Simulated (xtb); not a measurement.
Here is a job for xtb.
```
$ xtb mol.xyz --gfn 2 --chrg 1 --opt vtight --json

# file mol.xyz
4

I     -2.10484597    -0.99666519     0.01613317
Si     0.07809702     0.21738765    -0.03472936
I      2.15163551    -0.85619186    -0.01601942
H      0.01109506     1.66248461    -0.03495181
```

### Question
What does this run give for the total energy at the end of the optimisation, HOMO-LUMO gap?

### Answer

- total energy at the end of the optimisation = -9.462481 Ha
- HOMO-LUMO gap = 3.15 eV
